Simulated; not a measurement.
`[SiH3][CH2][AlH][SiH2]Cl` + `CC(=O)O` → `CC(=O)O[SiH2]Cl` + `[AlH2][CH2][SiH3]`  (cleavage of the Si–Al bond)

Isolated molecules relaxed with PBE0-D4/def2-TZVP; ΔE leaves out vibrations. CCSD(T)/CBS is the MP2 limit (def2-TZVPP, def2-QZVPP) plus CCSD(T) − MP2 in def2-TZVPP, frozen cores. DFT in def2-TZVPP. B3LYP here is the variant with VWN-RPA as its local correlation; programs differ in this. One conformer a species, not always the lowest. Close contacts that the SMILES don't draw, and that count in the energies: Cl···Al 2.50 Å in `[SiH3][CH2][AlH][SiH2]Cl`.

(1) Is it downhill or uphill in electronic energy at CCSD(T)/CBS, and by how much? (An estimate is asked.)

(2) What do these levels give: PBE-D4, PBE0-D4, ωB97X-V, ωB97M-V, PBE, B3LYP, MP2/def2-TZVPP, SCS-MP2/def2-TZVPP, CCSD/def2-TZVPP, CCSD(T)/def2-TZVPP, HF/def2-QZVPP, MP2/def2-QZVPP? (An estimate is asked.)

Largest T1 diagnostic among the species: 0.015.

Results:

(1) Computed: Downhill: ΔE = -0.90 eV.

(2) The calculation gave: PBE-D4 -0.57, PBE0-D4 -0.67, ωB97X-V -0.89, ωB97M-V -0.88, PBE -0.61, B3LYP -0.94, MP2/def2-TZVPP -0.97, SCS-MP2/def2-TZVPP -1.03, CCSD/def2-TZVPP -0.96, CCSD(T)/def2-TZVPP -0.90, HF/def2-QZVPP -1.32, MP2/def2-QZVPP -0.98 eV.

The D4 term adds +0.07 eV with B3LYP and +0.04 eV with PBE0; it sums over pairs of atoms, weighted by their polarisabilities, and B3LYP, whose exchange is more repulsive, gets the larger term. From PBE to PBE0 (25 % exact exchange), in def2-TZVPP and without D4, ΔE moves by −0.10 eV.

Wall times of runs on species here (8 to 13 atoms): PBE-D4/def2-TZVPP single point (4 runs), 1.1 to 4.6 s each; wB97X-V/def2-TZVPP single point (4 runs), 2.8 to 16 s each; MP2/def2-QZVPP single point (4 runs), 8.5 to 47 s each; CCSD(T)/def2-TZVPP single point (4 runs), 15 s to 17 min each. They ran on 2 to 4 threads of various Arm Neoverse and Intel Xeon processors (where recorded). Some hosts were shared, and the program was a development build.
